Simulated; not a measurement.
Reactions of CH$_{6}$GeTe, SMILES `C[Te][GeH3]`.

Calculated with an electronic-structure code (gas phase, PBE0-D4/def2-TZVP geometries, no zero-point term in ΔE). CCSD(T)/CBS is the MP2 limit (def2-TZVPP, def2-QZVPP) plus CCSD(T) − MP2 in def2-TZVPP, frozen cores. This one scheme is used for every species. DFT in def2-TZVPP. Open shells (•) are unrestricted, without spin–orbit coupling. Elements past krypton have def2 core potentials. For As, Ge, Te outer-core shells are correlated without core-valence functions, which leaves a few kJ/mol of doubt a bond. Scalar relativity is left out up to krypton. Each species was taken in one conformer, which may not be the lowest.

```
                                         reaction  CCSD(T)/CBS(def2) (kJ/mol)
  `C[Te][GeH3]` + GeH₄ → `[GeH3][Te][GeH3]` + CH₄                           ?
    `C[Te][GeH3]` + `CC=N` → `C[Te]C(C)=N` + GeH₄                          75
 `C[Te][GeH3]` + `O[AsH2]` → `C[Te][AsH]O` + GeH₄                          -8
`C[Te][GeH3]` → `[CH2]` (triplet) + `[GeH3][TeH]`                           ?
    `C[Te][GeH3]` + `C=CF` → `C=C(F)[Te]C` + GeH₄                          94
     `C[Te][GeH3]` + CH₃OH → `OC[Te][GeH3]` + CH₄                         -11
             `C[Te][GeH3]` → `[GeH3]`• + `C[Te]`•                         286
         `C[Te][GeH3]` + H₂ → `[GeH3][TeH]` + CH₄                         -59
            `C[Te][GeH3]` + CH₄ → `C[Te]C` + GeH₄                         102
        `C[Te][GeH3]` + `C=N` → `C[Te]C=N` + GeH₄                           ?
```

Task: Fill in the missing values. (An estimate is asked.)

Result: The calculation gave: `C[Te][GeH3]` + GeH₄ → `[GeH3][Te][GeH3]` + CH₄: -111.8 kJ/mol; `C[Te][GeH3]` → `[CH2]` (triplet) + `[GeH3][TeH]`: +443.7 kJ/mol; `C[Te][GeH3]` + `C=N` → `C[Te]C=N` + GeH₄: +82.6 kJ/mol.

Largest T1 diagnostic: 0.012, for `C[Te]C(C)=N`.

Wall-clock times of runs on species here (2 to 12 atoms): PBE0-D4/def2-TZVPP single point (20 runs), 0.05 to 19 s each on 2 to 4 threads; MP2/def2-QZVPP single point (13 runs), 5.5 s to 2.2 min each on 2 to 4 threads; CCSD(T)/def2-QZVPP single point (7 runs), 0.15 to 87 s each on 2 threads; PBE0-D4/def2-TZVP vibrational analysis (16 runs), 0.15 s to 3.5 min each on 2 to 4 threads. They ran on various AMD EPYC and Arm Neoverse processors (where recorded). Some hosts were shared with other jobs. The program was a development build.
